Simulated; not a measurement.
Neutral moscovium, 115 electrons, occupied as [Rn] 5f14 6d10 7s2 7p3 (a chosen configuration; the ground configuration is not known).

Calculated with a radial shooting solver on a logarithmic mesh with Libxc functionals: Dirac Kohn-Sham, relativistic LDA (MacDonald-Vosko exchange, VWN5 correlation), spin-unpolarised, spherical densities, finite nucleus; open shells are shared between the two j in proportion to 2j + 1; Fermi nuclear charge, rms radius 6.1 fm.

Energy parts (eV):
part                       energy
total                 -1381955.62
kinetic                2022357.55
electron-nucleus      -3877459.94
Hartree                 488044.56
exchange-correlation    -14897.78

Orbitals (lengths in bohr, moments of r in powers of bohr):
orbital  occ.  eigenvalue (eV)       <r^4>      <r^2>  small-component weight
1s1/2       2        -203958.0   5.374e-08  0.0001296                2.19e-01
2s1/2       2        -42007.93   6.307e-06   0.001829                5.44e-02
2p1/2       2        -41040.38   3.214e-06   0.001159                5.52e-02
2p3/2       4        -28658.09  0.00001053   0.002304                4.08e-02
3s1/2       2        -11342.76   0.0002285    0.01216                1.92e-02
3p1/2       2        -10851.10   0.0001818    0.01053                1.93e-02
3p3/2       4        -7837.218   0.0004264    0.01648                1.50e-02
3d3/2       4        -7052.939   0.0002540    0.01200                1.49e-02
3d5/2       6        -6551.951   0.0003136    0.01350                1.41e-02
4s1/2       2        -3287.950    0.004269    0.05459                7.54e-03
4p1/2       2        -3041.706    0.004060    0.05260                7.49e-03
4p3/2       4        -2174.095    0.008419    0.07638                5.81e-03
4d3/2       4        -1788.503    0.007858    0.07199                5.59e-03
4d5/2       6        -1651.607    0.009320    0.07863                5.26e-03
4f5/2       6        -1143.619    0.007427    0.06655                4.91e-03
4f7/2       8        -1102.778    0.008039    0.06944                4.77e-03
5s1/2       2        -879.5380     0.06031     0.2086                2.91e-03
5p1/2       2        -766.9013     0.06481     0.2147                2.81e-03
5p3/2       4        -512.2441      0.1328     0.3077                2.12e-03
5d3/2       4        -347.5635      0.1704     0.3421                1.88e-03
5d5/2       6        -311.9623      0.2036     0.3739                1.75e-03
5f5/2       6        -115.0074      0.3883     0.4891                1.32e-03
5f7/2       8        -107.0670      0.4273     0.5124                1.27e-03
6s1/2       2        -173.2881      0.9782     0.8387                9.05e-04
6p1/2       2        -130.8955       1.255     0.9412                8.11e-04
6p3/2       4         -74.1111       3.021      1.449                5.41e-04
6d3/2       4         -24.5134       8.492      2.300                3.46e-04
6d5/2       6         -19.5697       11.54      2.654                3.01e-04
7s1/2       2         -18.1496       35.40      4.849                1.61e-04
7p1/2       1          -8.6813       84.97      7.217                1.06e-04
7p3/2       2          -3.5246       385.1      14.97                4.76e-05

The highest occupied level is 7p3/2 at -3.525 eV. The density falls to 0.001 e/bohr^3 at r = 4.91 bohr. Summed over all electrons, <r^2> = 96.55 bohr^2, which gives a Langevin (diamagnetic) susceptibility term of -76.5 x 10^-6 cm^3/mol.

The calculation behind this needed 0.31 s (wall time) on one thread (processor not recorded).
